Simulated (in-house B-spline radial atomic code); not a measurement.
## Removing one electron from Mc15+

Closed shell [Rn] 5f14. Computed with a B-spline radial code for spherical atoms: Koopmans values of Dirac-Hartree-Fock plus a diagonal self-energy, in second order or with its direct term screened (direct RPA, with the hole-particle interaction, or full time-dependent Hartree-Fock), linearised in energy; no-pair Dirac-Coulomb Hamiltonian, finite nucleus. Shifts add to the Koopmans value (the ΔSCF shift is orbital relaxation alone); the final value takes TDHF screening with Breit and QED.

The configuration is carried over from the isoelectronic series.

Command:
```bash
python run_mb.py task.json out
```
Settings (nuclear radius in fm, box in bohr, cutoff in hartree):
```
basis_form          2
Z                   115
core_configuration  [Rn] 5f14
rms_radius          6.10357
mass_number         290
speed_of_light      137.036
box_radius          5.621
lmax                7
intervals           59
virtual_cutoff      52900.0
```

Run time, properties included: 4 min on 1 thread of Intel(R) Xeon(R) Platinum 8488C, with other jobs on the host.

Energies in eV:

```
subshell  Koopmans  ΔSCF shift  second order  direct RPA  hole-particle  TDHF  Breit + QED  final
   6p3/2    318.90      -0.572             ?           ?              ?     ?            ?      ?
```

(1) What does the self-energy do to 6p3/2?

Results:

(1) It shifts the removal energy by 1.714 eV in second order, 1.191 with direct RPA, 1.244 with the hole-particle term and 1.306 with TDHF screening (quasi-particle weight 0.988); Breit and QED add -0.354 eV. The final value is 319.86 eV.
